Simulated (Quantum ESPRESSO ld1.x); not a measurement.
Species: the einsteinium ion Es42+. Configuration: [Ar] 3d10 4s2 4p5 4d10 4f11 5p1 (not the ground configuration). Method: Dirac Kohn-Sham, PBEsol, spin-unpolarised, spherical densities, point nucleus; open shells are shared between the two j in proportion to 2j + 1; computed with ld1.x of Quantum ESPRESSO 7.5.

X-ray form factor f0, the Fourier transform of the density (f0(0) = 57):

sin(theta)/lambda (1/angstrom)  f0 (electrons)
0.05                                    56.936
0.1                                     56.744
0.15                                    56.428
0.2                                     55.989
0.25                                    55.433
0.3                                     54.766
0.4                                     53.127
0.5                                     51.137
0.6                                     48.871
0.8                                     43.815
1                                       38.542
1.25                                    32.332
1.5                                     27.034
2                                       19.695

The run behind this took 1 s of wall time on one thread (processor not recorded).
